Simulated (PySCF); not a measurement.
Calculation: PySCF with ωB97X-D3(BJ)/def2-TZVP // PBE0-D3(BJ)/def2-SVP. All species are isolated molecules in the gas phase. Excitations are Tamm–Dancoff values on a coarser integration grid. The basis has no diffuse functions, so Rydberg states are missing or too high.

Reference species (SMILES): `c1ccc2occc2c1` (neutral, multiplicity 1).

```
Quantity                 Result
----------------------  -------
S1 oscillator strength    0.043
HOMO–LUMO gap           9.87 eV
S1–T1 gap (TDA)         1.59 eV
```

Changed species: `c12[c](cccc1)[SnH2][CH]=C2` (E = [SnH2]; the reference has E = O).

Predict the effect on the S1 oscillator strength, HOMO–LUMO gap and S1–T1 gap (TDA).

the S1 oscillator strength increases by 0.083, to 0.126; the HOMO–LUMO gap falls by 0.52 eV, to 9.35 eV; the S1–T1 gap (TDA) increases by 0.03 eV, to 1.62 eV.
